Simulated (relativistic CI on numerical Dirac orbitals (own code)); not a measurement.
## Inner-shell lines of Rn⁵¹⁺

Calculated at this level of theory: Dirac-Coulomb-Breit CI, separate exchange-only KLI orbitals for each configuration, model QED, unscaled Slater integrals (own radial code, finite nucleus).

Configuration list (outside the closed core [Ar]): 3d10.4s2.4p5, 3d9.4s2.4p6, 3d9.4s2.4p5.4f, 3d9.4s2.4p5.5p, 3d9.4s.4p6.4f, 3d9.4s.4p6.5p, 3d10.4s.4p6. Levels of other configurations are missing.

The table holds the strongest lines. The upper levels have an inner-shell vacancy. Auger decay, open to those above the ionisation limit, is not computed, and radiative decays to configurations outside the model are missing too. Absolute energies can be off by a few tenths of a per cent, so close lines can change order. LS names give the leading component, which can be well under half, for lower levels too. Brackets number the levels in order of energy.

```csv
E (eV),Upper,Lower,A (s⁻¹),gA (s⁻¹)
2424.8,3d9.4s2.4p6 2D_3/2 [5],3d10.4s2.4p5 2P°_1/2 [2],1.18e+13,4.71e+13
2501.6,3d9.4s2.4p6 2D_5/2 [4],3d10.4s2.4p5 2P°_3/2 [1],9.74e+12,5.84e+13
3016.4,3d9.4s2.4p5.4f 2D_5/2 [46],3d10.4s2.4p5 2P°_3/2 [1],3.77e+14,2.26e+15
3017.2,3d9.4s2.4p5.4f 4P_1/2 [47],3d10.4s2.4p5 2P°_3/2 [1],3.75e+14,7.51e+14
3018.7,3d9.4s2.4p5.4f 2P_1/2 [101],3d10.4s2.4p5 2P°_1/2 [2],4.03e+14,8.07e+14
3019.0,3d9.4s.4p6.4f 2P°_3/2 [140],3d10.4s.4p6 2S_1/2 [3],3.85e+14,1.54e+15
3019.1,3d9.4s.4p6.4f 2P°_1/2 [141],3d10.4s.4p6 2S_1/2 [3],3.76e+14,7.53e+14
3019.3,3d9.4s2.4p5.4f 2P_3/2 [48],3d10.4s2.4p5 2P°_3/2 [1],3.83e+14,1.53e+15
3019.4,3d9.4s2.4p5.4f 2D_3/2 [102],3d10.4s2.4p5 2P°_1/2 [2],3.81e+14,1.52e+15
3125.2,3d9.4s.4p6.4f 2P°_3/2 [150],3d10.4s.4p6 2S_1/2 [3],2.43e+13,9.70e+13
3125.2,3d9.4s2.4p5.4f 2S_1/2 [67],3d10.4s2.4p5 2P°_3/2 [1],8.78e+13,1.76e+14
3132.9,3d9.4s2.4p5.4f 2D_3/2 [73],3d10.4s2.4p5 2P°_3/2 [1],7.19e+13,2.88e+14
3135.7,3d9.4s2.4p5.4f 2F_5/2 [76],3d10.4s2.4p5 2P°_3/2 [1],6.29e+13,3.77e+14
3139.2,3d9.4s2.4p5.4f 2S_1/2 [77],3d10.4s2.4p5 2P°_3/2 [1],6.49e+14,1.30e+15
3140.1,3d9.4s2.4p5.4f 2D_5/2 [78],3d10.4s2.4p5 2P°_3/2 [1],6.28e+14,3.77e+15
3140.6,3d9.4s.4p6.4f 2P°_1/2 [156],3d10.4s.4p6 2S_1/2 [3],7.13e+14,1.43e+15
3141.4,3d9.4s2.4p5.4f 2D_3/2 [130],3d10.4s2.4p5 2P°_1/2 [2],7.00e+14,2.80e+15
3142.2,3d9.4s2.4p5.4f 2P_3/2 [79],3d10.4s2.4p5 2P°_3/2 [1],6.36e+14,2.54e+15
3142.8,3d9.4s.4p6.4f 2P°_3/2 [157],3d10.4s.4p6 2S_1/2 [3],6.80e+14,2.72e+15
3145.5,3d9.4s2.4p5.4f 2P_1/2 [135],3d10.4s2.4p5 2P°_1/2 [2],7.15e+14,1.43e+15
```

Time and hardware: the calculation behind this took 0.56 s of wall time on one thread (processor not recorded).
